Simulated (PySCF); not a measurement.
Choosing a molecule for a target property.

Each SMILES stands for a single optimised conformer of the isolated species, non-relativistic unless stated; the electronic structure was computed with PySCF and density fitting.

The conformers computed, where there is a choice (atom-mapped SMILES and torsion angles):
- `[F:1]/[C:2](=[CH:3]/[CH2:4][Cl:5])[CH2:6][C:7]([F:8])([F:9])[F:10]`: C2–C3–C4–Cl5 67°, F1–C2–C6–C7 -90°, C2–C6–C7–F8 -61°
- `[CH3:1][P:2]([CH3:3])[P@@H:4](=[O:5])[C:6]([CH3:7])([CH3:8])[CH3:9]`: C1–P2–P4–O5 70°, P2–P4–C6–C7 57°
- `[CH3:1][N:2]([SiH2:3][PH2:4])[CH:5]1[CH2:6][CH2:7][CH2:8]1`: C1–N2–Si3–P4 16°, C1–N2–C5–C6 -174°, H–P4–Si3–N2 180°, H–P4–Si3–N2 -87°
- `[CH3:1][C:2]#[C:3][CH2:4][S:5][S:6]/[CH:7]=[CH:8]\[CH:9]=[O:10]`: C3–C4–S5–S6 54°, C4–S5–S6–C7 -87°, S5–S6–C7–C8 170°, C7–C8–C9–O10 -179°

Question: Wanted: HOMO energy above -6.5 eV (PBE0/pcSseg-1) and dipole moment below 3 D (PBE0/pcSseg-1), at GFN2-xTB geometries. Which candidate meets both?
A. `CC#CCSS/C=C\C=O`
B. `CP(C)[P@@H](=O)C(C)(C)C`
C. `CN([SiH2]P)C1CCC1`
D. `F/C(=C/CCl)CC(F)(F)F`

Answer: C. Computed values:
| species | HOMO energy | dipole moment |
| --- | --- | --- |
| F/C(=C/CCl)CC(F)(F)F | -7.87 eV | 1.14 D |
| CC#CCSS/C=C\C=O | -7.09 eV | 4.09 D |
| CP(C)[P@@H](=O)C(C)(C)C | -6.81 eV | 2.37 D |
| CN([SiH2]P)C1CCC1 | -6.24 eV | 1.51 D |

Question: Wanted: smallest rotational constant below 0.7 GHz (GFN2-xTB) and HOMO–LUMO gap below 6 eV (PBE0/pcSseg-1), at GFN2-xTB geometries. Which candidate meets both?
A. `F/C(=C/CCl)CC(F)(F)F`
B. `C#[NH+]`
C. `CP(C)[P@@H](=O)C(C)(C)C`
D. `CC#CCSS/C=C\C=O`

Answer: D. Computed values:
```
                species  smallest rotational constant  HOMO–LUMO gap
        CC#CCSS/C=C\C=O                     0.480 GHz        5.22 eV
   F/C(=C/CCl)CC(F)(F)F                     0.578 GHz        6.85 eV
CP(C)[P@@H](=O)C(C)(C)C                     0.765 GHz        7.12 eV
                C#[NH+]                    37.323 GHz       11.58 eV
```

Cost: 5 timed runs behind this (PBE0/pcSseg-1 NMR shielding; inputs of 4 to 25 atoms) took 1.9 s to 3.1 min of wall time each (median 55 s), on one thread of various Arm Neoverse and Intel Xeon processors (where recorded). Some hosts were shared with other jobs.
